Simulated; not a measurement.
The numbers below are computed, except where a source is named.
Species: Np73+. Configuration: [Ar] 3d1 5p1 (not the ground configuration). Level of theory: scalar-relativistic Kohn-Sham, BLYP, spin-polarised, spherical densities, finite nucleus; open shells are filled with parallel spins first (spin-orbit coupling, left out, can overturn this in heavy ions); Fermi nuclear charge, rms radius 5.7436 fm (a radial shooting solver on a logarithmic mesh with Libxc functionals).

Radial electron density D(r) = 4 pi r^2 rho(r):

r (bohr)   D(r) (e/bohr)  spin D(r)
0.0006118          12.06  -0.000133
0.000784           16.87  -0.000166
0.001005           23.36  -0.000183
0.001287           31.93  -0.000148
0.00165            42.96  0.0000281
0.002114           56.66   0.000543
0.002709           72.89    0.00182
0.003472           90.82    0.00476
0.004449           108.7     0.0111
0.005701           123.9     0.0244
0.007306           133.0     0.0508
0.009362           133.6      0.100
0.012              126.7      0.187
0.0155             118.3      0.330
0.01986            119.7      0.528
0.02545            137.1      0.778
0.03261            161.6       1.11
0.04179            168.1       1.71
0.05355            138.5       3.10
0.06862            92.41       5.78
0.08794            72.92       8.86
0.1127             82.76       9.45
0.1444             76.33       6.50
0.1851             41.75       3.90
0.2371             12.45       2.34
0.3063             1.152     0.0918
0.3925             2.293       2.25
0.503              3.392       3.39
0.6446            0.9604      0.960
0.826            0.05845     0.0585
1.059          0.0006150   0.000615

D(r) has 4 maxima, at r = 0.00844, 0.0389, 0.122, 0.464 bohr, and minima at 0.0172, 0.0872, 0.329 bohr, inside which lie 1.85, 10.52, 19.18 electrons.

Timing: the calculation behind this took 0.2 s on one thread (processor not recorded).
